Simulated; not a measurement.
System: Hg$_{2}$ (charge 0, singlet). 
Coordinates optimised at B3LYP-D3(BJ)/def2-TZVP:
```xyz
2

Hg     0.0000     0.0000    -1.8733
Hg     0.0000     0.0000     1.8733
```
Charge 0, spin multiplicity 1.

Basis-set convergence of Hartree-Fock and CCSD correlation energies (hartree) with the program. Cores are frozen in the correlated levels unless marked. No spin-orbit coupling. The frozen core is the preceding noble-gas configuration, with the filled d and f shells of earlier blocks. In def2 rows, elements after Kr have scalar-relativistic effective core potentials.

```
basis        functions       E(HF)  E(corr, CCSD)
-----------  ---------  ----------  -------------
def2-SVPD           70  -305.09813       -0.57846
def2-TZVPPD        124  -305.10602       -0.80293
def2-QZVPPD        176  -305.10651       -0.83990
```

Extrapolating the two largest sets (X = 3 and 4) as X^-3: E(corr) = (64·(-0.83990) - 27·(-0.80293))/37 = -0.8669 Eh, an estimate of the basis-set limit. The largest set recovers 96.9 % of it, the smallest 66.7 %.
